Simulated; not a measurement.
Reactions of `S=C[SiH2]S`.

Program: an electronic-structure code. Geometries: PBE0-D4/def2-TZVP. ΔE: electronic, gas phase. CCSD(T)/CBS adds triple-zeta CCSD(T) − MP2 to the extrapolated MP2 energy (def2 sets, frozen cores). This one scheme is used for every species. Functionals use def2-TZVPP. B3LYP here is the variant with VWN-RPA as its local correlation; programs differ in this. For Br outer-core shells are correlated without core-valence functions, which leaves a few kJ/mol of doubt a bond. Scalar relativity is left out up to krypton. Each species was taken in one conformer, which may not be the lowest. Close contacts that the SMILES don't draw, and that count in the energies: S···Si 2.66 Å in `C1[SiH2]SS1`.

| reaction | CCSD(T)/CBS(def2) (kJ/mol) |
| --- | --- |
| `S=C[SiH2]S` + HBr → `S=C[SiH2]Br` + H₂S | -36 |
| `S=C[SiH2]S` → `C1[SiH2]SS1` | -43 |
| `S=C[SiH2]S` + NH₃ → `N[SiH2]C=S` + H₂S | ? |
| `S=C[SiH2]S` → `CS[Si]S` | -84 |

**Question.** Fill in the missing values. (An estimate is asked.)

**Answer.** Computed: `S=C[SiH2]S` + NH₃ → `N[SiH2]C=S` + H₂S: +10.1 kJ/mol.

Largest T1 diagnostic: 0.015, for `CS[Si]S`.

Wall times of runs on species here (2 to 9 atoms): PBE0-D4/def2-TZVPP single point (8 runs), 0.25 to 5.5 s each; PBE0-D4/def2-TZVP vibrational analysis (7 runs), 2.9 s to 3 min each. They ran on 2 threads of various AMD EPYC and Arm Neoverse processors (where recorded). Some hosts were shared with other jobs. The program was a development build.
